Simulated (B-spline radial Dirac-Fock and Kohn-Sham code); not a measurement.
**Subshell cross sections of Og, photon energy 400 eV**

System: neutral oganesson, [Rn] 5f14 6d10 7s2 7p6 (predicted ground configuration).

Input of the calculation (task.json; shells as n, l, electrons):

```json
{"items": [{
  "Z": 118,
  "q": 0,
  "cfg": [[1, 0, 2], [2, 0, 2], [2, 1, 6], [3, 0, 2], [3, 1, 6], [3, 2, 10], [4, 0, 2], [4, 1, 6], [4, 2, 10], [4, 3, 14], [5, 0, 2], [5, 1, 6], [5, 2, 10], [5, 3, 14], [6, 0, 2], [6, 1, 6], [6, 2, 10], [7, 0, 2], [7, 1, 6]],
  "A": 295,
  "rrms": 6.1352,
  "do": ["binding", "quiet", "photo", "scan"],
  "hv": [21.22, 40.81, 60, 80, 100, 150, 200, 300, 400, 600, 800, 1000, 1253.6, 1486.9, 2000, 2984.4, 4000, 5414.7, 6000, 8047.8, 9251.7, 12000, 15000, 17479.3, 22162.9, 30000, 40000, 59318.2, 80000, 100000, 150000, 200000]
}]}
```

Launch: `python xray_run.py task.json out`

Calculated with an atomic code on a B-spline grid, using Dirac-Hartree-Slater photoionisation with all multipoles and Dirac-Fock thresholds. The asymmetry parameter β is from the dipole term alone. Kinetic energies are from the vacuum level.

```
subshell  electrons  binding (eV)  kinetic (eV)  σ (kb)      β
   5f5/2          6         168.6         231.4    88.1  -0.71
   5f7/2          8         158.9         241.1     150  -0.96
      6s          2         237.5         162.5    63.4  -0.45
   6p1/2          2         185.9         214.1     107   1.52
   6p3/2          4         110.5         289.5    84.2  -0.57
   6d3/2          4         44.75         355.2    26.9  -0.82
   6d5/2          6         37.74         362.3    61.1  -0.41
      7s          2         33.68         366.3    10.6  -0.52
   7p1/2          2         18.69         381.3    13.0   1.17
   7p3/2          4          7.81         392.2    9.50  -0.43
```

Branching ratios of the spin-orbit partners (statistical value in brackets): 5f 1.70 (1.33), 6p 0.79 (2.00), 6d 2.27 (1.50), 7p 0.73 (2.00).
